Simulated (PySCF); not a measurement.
The isolated species `C#C[C@H]1CCCB1OC` is ionised with synchrotron light (hν = 1200.0 eV). Calculated photoelectron kinetic energies of its computed core levels, recoil neglected:

| line | kinetic energy (eV) |
| --- | --- |
| 1 | 1004.06 |
| 2 | 910.45 |
| 3 | 910.09 |
| 4 | 909.76 |
| 5 | 909.71 |
| 6 | 909.70 |
| 7 | 909.62 |
| 8 | 907.53 |
| 9 | 661.38 |

Method: delta-SCF UKS SCAN, pcX-2 on the ionised atom, pcseg-1 elsewhere, spin-free X2C in PySCF.

Q: Convert to binding energies and name the level and atom behind each line. Numbering: `[CH:1]#[C:2][C@H:3]1[CH2:4][CH2:5][CH2:6][B:7]1[O:8][CH3:9]`.

A: Against the vacuum level, binding energy = hν − kinetic energy.

```
line  binding energy (eV)  level  atoms                environment
   1               195.94   B 1s     B7     three-coordinate boron
   2               289.55   C 1s     C1     terminal alkyne carbon
   3               289.91   C 1s     C6  sp3 carbon bound to boron
   4               290.24   C 1s     C2              alkyne carbon
   5               290.29   C 1s     C5            ring CH2 carbon
   6               290.30   C 1s     C4            ring CH2 carbon
   7               290.38   C 1s     C3  sp3 carbon bound to boron
   8               292.47   C 1s     C9             methoxy carbon
   9               538.62   O 1s     O8         boron-bound oxygen
```

Q: Where does line 9 move with hν = 1486.6 eV?

A: To 1486.6 − 538.62 = 947.98 eV; every photoline shifts by the change in photon energy, +286.6 eV.

Lowest listed C 1s: C1, bonded to C (triple bond) and H. Highest, 2.92 eV above it: C9, bonded to O and 3 H. The values 290.24, 290.29 and 290.30 eV lie too close for their order to be trusted.

Q: Which photon energy gives electrons from C 1s of C4 a kinetic energy of 100 eV, and what is their de Broglie wavelength?

A: hν = 290.30 + 100 = 390.30 eV, recoil neglected; λ = 12.264 Å/√(E/eV) = 1.23 Å.

Other core shells, valence and Auger electrons aren't listed. The unrestricted hole states depart most from a pure doublet (⟨S²⟩ = 0.75; over 0.85 named) for C 1s of C2 (0.87), which makes this value less certain. Isolated species at its PBE0-D3(BJ)/def2-SVP geometry (one conformer only).

On one thread of an Arm Neoverse N1, no GPU, shared host with 64 logical CPUs at a one-minute load of 61, this took 7.0 min wall and 0.66 GiB of memory at its peak.
